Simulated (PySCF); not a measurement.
## NMR parameters of In(NHMe2)H3

In(NHMe2)H3, C2H10InN, point group Cs.

Geometry:
```
atom   x (Å)   y (Å)   z (Å)
 In1   0.148   0.293  -2.031
  N2   0.172   0.310   0.358
  C3   0.950  -0.809   0.876
  C4  -1.186   0.358   0.888
  H5   0.649   1.182   0.586
  H6   1.972  -0.767   0.476
  H7   0.495  -1.753   0.541
  H8   0.993  -0.814   1.980
  H9  -1.204   0.391   1.992
 H10  -1.708   1.240   0.492
 H11  -1.735  -0.536   0.558
 H12   1.880   0.314  -2.250
 H13  -0.748   1.776  -2.240
 H14  -0.696  -1.228  -2.183
```

GIAO calculations in PySCF 2.14 on the PBE0-D3(BJ)/def2-SVP structure: isolated species, scalar relativity only through the core potential, equivalent atoms averaged; basis pcSseg-1 (def2-TZVP on In).

(1) Give the isotropic shieldings (ppm) with KT2, PBE0.

(2) And the chemical shifts, against references computed in the same way?

(3) Which part of the shielding of N2 depends on the functional?

## Answers

(1) 
```csv
atoms,environment,KT2,PBE0
N2,"nitrogen bonded to 2 C, In, H",218.0,226.3
C3/C4,"carbon bonded to N, 3 H",141.6,144.6
H12/H13/H14,hydrogen on a In bonded to N,25.99,26.32
H6/H7/H8/H9/H10/H11,hydrogen on a carbon bonded to N,28.66,28.82
H5,"hydrogen on a nitrogen bonded to 2 C, In",30.06,30.39
HOMO–LUMO gap (eV),–,5.20,7.16
```

(2) 
```
              atoms  nucleus, reference   KT2  PBE0
                 N2            15N, NH3  46.3  39.4
              C3/C4            13C, TMS  41.6  39.8
        H12/H13/H14             1H, TMS  5.19  4.95
H6/H7/H8/H9/H10/H11             1H, TMS  2.52  2.44
                 H5             1H, TMS  1.11  0.88
```

(3) Diamagnetic: KT2 317, PBE0 318 ppm; paramagnetic: KT2 -99, PBE0 -92 ppm. The diamagnetic part, set mainly by inner electrons, hardly moves; the paramagnetic part goes with low-lying magnetically allowed excitations and carries the spread.

In is described by an effective core potential, so it has no shielding of its own here; spin–orbit effects on the atoms bonded to it, which can be large, are absent, and the values of these neighbours are rough. Experimental scales use liquid or dissolved standards, which lie at an offset from isolated NH3 (liquid NH3: subtract about 20 ppm).

Wall-clock times with 14 atoms in the input: PBE0/pcSseg-1 In:def2-TZVP NMR shielding, 20 s; KT2/pcSseg-1 In:def2-TZVP NMR shielding, 23 s. They ran on one thread of Arm Neoverse V1. The times give a sense of scale, and aren't a controlled comparison. The hosts were shared, so the times are rough.
